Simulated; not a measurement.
Reactions of C$_{4}$H$_{6}$S, SMILES `C=C1SC1C`.

Isolated molecules relaxed with PBE0-D4/def2-TZVP; ΔE leaves out vibrations. CBS: MP2 limit from def2 TZ/QZ plus the TZ coupled-cluster correction, frozen cores. This one scheme is used for every species, atoms too. DFT in def2-TZVPP. No spin–orbit coupling; open shells (•) take unrestricted orbitals. Spin–orbit coupling would lower the free atoms: a little for C, S. For Br outer-core shells are correlated without core-valence functions, so the limit isn't a true one: a few kJ/mol of doubt a bond, and 10 to 20 or more in all where bonds break to atoms. Scalar relativity is left out up to krypton. One conformer a species, not always the lowest.

| reaction | PBE0-D4 (kcal/mol) |
| --- | --- |
| `C=C1SC1C` → `CC(C)=C=S` | -3.0 |
| `C=C1SC1C` → 4 C• + 6 H• + S• | 1082.2 |
| `C=C1SC1C` → `C=C1CS1` + `[CH2]` (triplet) | 107.0 |
| `C=C1SC1C` → `C#CCCS` | 16.8 |
| `C=C1SC1C` → `C=C=C(C)S` | 10.1 |
| `C=C1SC1C` + `O[SiH](Br)O[SiH3]` → `CO[SiH](Br)O[SiH3]` + `C=C1CS1` | 16.5 |
| `C=C1SC1C` → `CC1C=CS1` | -1.6 |
| `C=C1SC1C` + H₂ → `C=C1CS1` + CH₄ | -12.9 |
| `C=C1SC1C` → `CCC1=CS1` | 25.3 |
| `C=C1SC1C` → `C1=CSCC1` | -19.9 |

Give the CCSD(T)/CBS values in the same order. (An estimate is asked.)

Computed: -4.7, 1065.0, 107.7, 10.2, 8.0, 16.8, -3.2, -12.5, 22.9, -21.0 kcal/mol.

Largest T1 diagnostic: 0.015, for `CC(C)=C=S`.

Wall times of runs on species here (2 to 13 atoms): PBE0-D4/def2-TZVPP single point (13 runs), 0.05 to 7 s each on 2 to 4 threads, plus one NVIDIA H100 GPU for one of the runs; PBE0-D4/def2-TZVP vibrational analysis (8 runs), 0.15 s to 3 min each on 2 to 4 threads. They ran on various AMD EPYC and Arm Neoverse processors (where recorded). Some hosts and some GPUs were shared, so the times are rough. The program was a development build.
